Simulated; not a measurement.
Eu48+, configuration [Ne] 3s2 3p3.

Method: scalar-relativistic Kohn-Sham, revPBE, spin-polarised, spherical densities, finite nucleus; open shells are filled with parallel spins first (spin-orbit coupling, left out, can overturn this in heavy ions); Fermi nuclear charge, rms radius 5.1115 fm; computed with a radial shooting solver on a logarithmic mesh with Libxc functionals.

Energy parts (hartree):
| part | energy |
|---|---|
| total | -8595.8629 |
| kinetic | 9343.2371 |
| electron-nucleus | -18786.5279 |
| Hartree | 979.7661 |
| exchange-correlation | -132.3381 |

Orbitals (lengths in bohr, moments of r in powers of bohr; r(90%) holds 90 % of the orbital's charge):
| orbital | occ. | eigenvalue (hartree) | r(90%) | <r^4> |
|---|---|---|---|---|
| 1s up | 1 | -1898.557 | 0.0403 | 1.223e-06 |
| 1s down | 1 | -1898.228 | 0.0403 | 1.223e-06 |
| 2s up | 1 | -407.8818 | 0.145 | 0.0001838 |
| 2s down | 1 | -407.6531 | 0.145 | 0.0001831 |
| 2p up | 3 | -377.1685 | 0.134 | 0.0001345 |
| 2p down | 3 | -376.8274 | 0.134 | 0.0001341 |
| 3s up | 1 | -161.9208 | 0.330 | 0.005057 |
| 3s down | 1 | -160.7799 | 0.331 | 0.005103 |
| 3p up | 3 | -152.5444 | 0.328 | 0.004840 |
| 3p down | 0 | -151.4031 | 0.328 | 0.004887 |
| 3d up | 0 | -142.7951 | 0.297 | 0.003178 |
| 3d down | 0 | -141.8561 | 0.297 | 0.003180 |
| 4s up | 0 | -85.57511 | 0.597 | 0.05644 |
| 4s down | 0 | -85.18896 | 0.599 | 0.05699 |
| 4p up | 0 | -81.73544 | 0.603 | 0.05796 |
| 4p down | 0 | -81.35652 | 0.605 | 0.05856 |
| 4f up | 0 | -75.44913 | 0.515 | 0.02926 |
| 4f down | 0 | -74.75635 | 0.520 | 0.03025 |

The highest occupied level is 3p up at -4150.9 eV. The density falls to 0.001 e/bohr^3 at r = 0.66 bohr.

Time and hardware: the run behind this needed 0.11 s (wall time) on one thread (processor not recorded).
